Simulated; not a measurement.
Relaxation of CH$_{5}$NO$_{2}$Si$_{2}$ (11 atoms, charge 0, multiplicity 1), to a largest force component of 0.02 eV/Å in at most 40 steps.

Computed with an electronic-structure code, RKS PBE-D4/STO-3G.

```xyz
11
Properties=species:S:1:pos:R:3
N 0.963 -1.946 1.222
C 0.400 -0.957 0.512
O -0.801 -0.340 0.854
Si -0.869 0.695 -0.437
O -0.976 2.242 0.077
Si 0.992 -0.141 -1.017
H 0.318 -2.071 2.013
H -2.113 0.357 -1.226
H -1.051 2.385 1.098
H 2.194 0.727 -0.853
H 1.008 -1.008 -2.224
```

Q: Where does it end, and by what steps?

A: It converged. Limits of this set-up: minimal basis. After 9 steps the energy has fallen by 1.187 eV; H9 moved furthest, 0.62 Å.

```tsv
step	energy less start (eV)	largest force component (eV/Å)	accepted
0	0.0000	3.793	yes
1	-0.8147	1.937	yes
2	-0.9525	1.568	yes
3	-1.0564	1.069	yes
4	-1.1410	0.529	yes
5	-1.1448	0.461	yes
6	-1.1755	0.321	yes
7	-1.1861	0.047	yes
8	-1.1865	0.024	yes
9	-1.1866	0.007	yes
```

```xyz
11
Properties=species:S:1:pos:R:3
N 1.022 -1.986 1.266
C 0.425 -1.028 0.570
O -0.876 -0.484 0.875
Si -1.041 0.719 -0.457
O -1.354 2.286 0.175
Si 0.998 -0.094 -0.995
H 0.321 -2.226 2.064
H -2.235 0.441 -1.254
H -0.535 2.483 0.773
H 2.176 0.748 -0.810
H 1.165 -0.918 -2.188
```

Whether the end is a true minimum wasn't checked by a vibrational analysis.

Run time: 35 s on 1 thread of Arm Neoverse V1, with other jobs on the host, peak memory 0.15 GiB.
